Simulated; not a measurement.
Reactions of BH$_{6}$NOSi, SMILES `NBO[SiH3]`.

Isolated molecules relaxed with PBE0-D4/def2-TZVP; ΔE leaves out vibrations. CBS: MP2 limit from def2 TZ/QZ plus the TZ coupled-cluster correction, frozen cores. This one scheme is used for every species. Double bonds are as drawn, so ΔE can hold a change between cis and trans. DFT in def2-TZVPP. def2 core potentials past Kr. For Br, Sn outer-core shells are correlated without core-valence functions, which leaves a few kJ/mol of doubt a bond. Scalar relativity is left out up to krypton. One conformer a species, not always the lowest.

```csv
reaction,CCSD/CBS(def2) (kJ/mol),r2SCAN-D4 (kJ/mol),ωB97X-V (kJ/mol)
`NBO[SiH3]` + `O/C=N/BF` → `NB/N=C/O` + `FBO[SiH3]`,-9,-5,-7
`NBO[SiH3]` + `BCCCl` → `BBN` + `[SiH3]OCCCl`,231,229,223
`NBO[SiH3]` + H₂ → `BO[SiH3]` + NH₃,101,114,105
`NBO[SiH3]` + `N=C([SiH3])Cl` → `N=C(Cl)BN` + disiloxane,-13,-9,-9
`NBO[SiH3]` + `C#C[SiH2]CO` → `OCBO[SiH3]` + `C#C[SiH2]N`,56,66,60
`NBO[SiH3]` + `N=CO` → `N=COBN` + silanol,18,20,19
`NBO[SiH3]` + `[NH2][Zn][O]CF` → `FCOBO[SiH3]` + `[NH2][Zn][NH2]`,27,30,29
`NBO[SiH3]` + `CO[Si]Br` → `NB(Br)O[SiH3]` + `CO[SiH]`,77,84,77
`NBO[SiH3]` + `NC=O` → `NBNC=O` + silanol,41,44,43
`NBO[SiH3]` + `[NH2][Sn][OH]` → `[NH2][Sn][O][SiH3]` + `NBO`,-22,-21,-20
```

(1) Give the CCSD(T)/CBS values in the same order. (An estimate is asked.)

Largest T1 diagnostic: 0.017, for `[NH2][Sn][OH]`.

## Answers

(1) Computed: -10, 230, 104, -12, 59, 17, 27, 78, 40, -22 kJ/mol.

Wall-clock times of runs on species here (2 to 12 atoms): PBE0-D4/def2-TZVPP single point (30 runs), 0.05 to 8.6 s each on 2 to 4 threads; PBE0-D4/def2-TZVP vibrational analysis (28 runs), 0.15 s to 4.6 min each on 2 to 4 threads, plus one NVIDIA H100 GPU for one of the runs. They ran on various AMD EPYC, Arm Neoverse and Intel Xeon processors (where recorded). Some hosts and some GPUs were shared, and the program was a development build.
